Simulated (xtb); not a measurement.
xtb input:

```bash
xtb mol.xyz --gfn 1 --sp --chrg 1 --uhf 0
```
mol.xyz:
```
9

C     -0.41242515     1.13172067     0.09549684
C     -1.17432082    -0.26707102    -0.02010710
C      0.23743747    -0.10853685    -0.10731364
O      1.36600834    -0.64794088     0.00404908
H     -0.24098977     1.64340885     1.03950987
H     -0.60514458     1.78075226    -0.75351799
H     -1.76007099    -0.34683833    -0.93084648
H     -1.57583831    -0.80209227     0.83718457
H      1.34982802    -1.62838038    -0.03317929
```

Q: Which total energy does the run end on?

A: -13.17118 Eh (GFN1-xTB).

It need not be the lowest isomer of its formula.
